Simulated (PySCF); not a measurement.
## Two-component Hartree-Fock for Fr⁴⁴⁺ (francium, charge +44)

Start: [Kr] 4d7; 4d3/2 filled at m_j = -3/2, -1/2, +1/2, +3/2; 4d5/2 filled at m_j = +1/2, +3/2, +5/2. Calculated with PySCF 2.14 in an uncontracted even-tempered set (16 s from 5.8 bohr⁻², ratio 2.8; 14 p from 7.5 bohr⁻², ratio 2.8; 9 d from 7.5 bohr⁻², ratio 2.8; 3 f from 31 bohr⁻², ratio 3): generalised Hartree-Fock with the X2C-1e Hamiltonian and a Gaussian nucleus; one run each with spin-orbit coupling (SO) switched off, then screened by Boettger's factors.

```json
{"spinor shell": "1s1/2", "electrons": "2", "ε, spin-free (eV)": "-103774.1", "ε, screened SO (eV)": "-103716.9", "weight of nominal j (screened SO)": "1.000", "rms radius, screened SO (bohr)": "0.0166"}
{"spinor shell": "2s1/2", "electrons": "2", "ε, spin-free (eV)": "-20820.7", "ε, screened SO (eV)": "-20801.6", "weight of nominal j (screened SO)": "1.000", "rms radius, screened SO (bohr)": "0.0672"}
{"spinor shell": "2p1/2", "electrons": "2", "ε, spin-free (eV)": "-17950.2", "ε, screened SO (eV)": "-20075.9", "weight of nominal j (screened SO)": "1.000", "rms radius, screened SO (bohr)": "0.0566"}
{"spinor shell": "2p3/2", "electrons": "4", "ε, spin-free (eV)": "-17950.2", "ε, screened SO (eV)": "-17159.6", "weight of nominal j (screened SO)": "1.000", "rms radius, screened SO (bohr)": "0.0655"}
{"spinor shell": "3s1/2", "electrons": "2", "ε, spin-free (eV)": "-6710.5", "ε, screened SO (eV)": "-6703.6", "weight of nominal j (screened SO)": "1.000", "rms radius, screened SO (bohr)": "0.170"}
{"spinor shell": "3p1/2", "electrons": "2", "ε, spin-free (eV)": "-5884.2", "ε, screened SO (eV)": "-6378.6", "weight of nominal j (screened SO)": "1.000", "rms radius, screened SO (bohr)": "0.162"}
{"spinor shell": "3p3/2", "electrons": "4", "ε, spin-free (eV)": "-5884.2", "ε, screened SO (eV)": "-5693.9", "weight of nominal j (screened SO)": "1.000", "rms radius, screened SO (bohr)": "0.179"}
{"spinor shell": "3d3/2", "electrons": "4", "ε, spin-free (eV)": "-5099.5", "ε, screened SO (eV)": "-5184.2", "weight of nominal j (screened SO)": "1.000", "rms radius, screened SO (bohr)": "0.155"}
{"spinor shell": "3d5/2", "electrons": "6", "ε, spin-free (eV)": "-5099.5", "ε, screened SO (eV)": "-5037.4", "weight of nominal j (screened SO)": "1.000", "rms radius, screened SO (bohr)": "0.160"}
{"spinor shell": "4s1/2", "electrons": "2", "ε, spin-free (eV)": "-2945.3", "ε, screened SO (eV)": "-2942.6", "weight of nominal j (screened SO)": "1.000", "rms radius, screened SO (bohr)": "0.353"}
{"spinor shell": "4p1/2", "electrons": "2", "ε, spin-free (eV)": "-2639.4", "ε, screened SO (eV)": "-2802.2", "weight of nominal j (screened SO)": "1.000", "rms radius, screened SO (bohr)": "0.351"}
{"spinor shell": "4p3/2", "electrons": "4", "ε, spin-free (eV)": "-2639.4", "ε, screened SO (eV)": "-2575.1", "weight of nominal j (screened SO)": "1.000", "rms radius, screened SO (bohr)": "0.384"}
{"spinor shell": "4d3/2", "electrons": "4", "ε, spin-free (eV)": "-2338.9", "ε, screened SO (eV)": "-2362.3", "weight of nominal j (screened SO)": "0.995", "rms radius, screened SO (bohr)": "0.366"}
{"spinor shell": "4d5/2", "electrons": "3", "ε, spin-free (eV)": "-2338.9", "ε, screened SO (eV)": "-2319.6", "weight of nominal j (screened SO)": "0.996", "rms radius, screened SO (bohr)": "0.374"}
```

```csv
quantity,spin-free,screened SO
E (hartree),-22972.50855,-23031.45450
M_J,9/2,9/2
⟨J²⟩,24.751,24.752
⟨L²⟩,12.001,16.281
⟨S²⟩,3.750,2.610
```

Each row is a mean over spinors that exchange with the open shell spreads, by up to 26.704 eV (4p3/2).

Breit and QED terms are absent; they matter most for the inner s and p1/2 levels.

Densities and radii are taken from the X2C orbitals without a picture-change correction, which distorts them close to the nucleus.

Without spin-orbit coupling the j labels of p, d and f shells carry no meaning; the spin-free column gives the mean over the occupied spinors of each nl shell.

Of two timed runs behind this, the shorter took 9.3 s of wall time and the longer 24 s, on one thread of Arm Neoverse N1. The hosts were shared with other jobs. Work shared with other runs, such as the integrals, isn't counted.
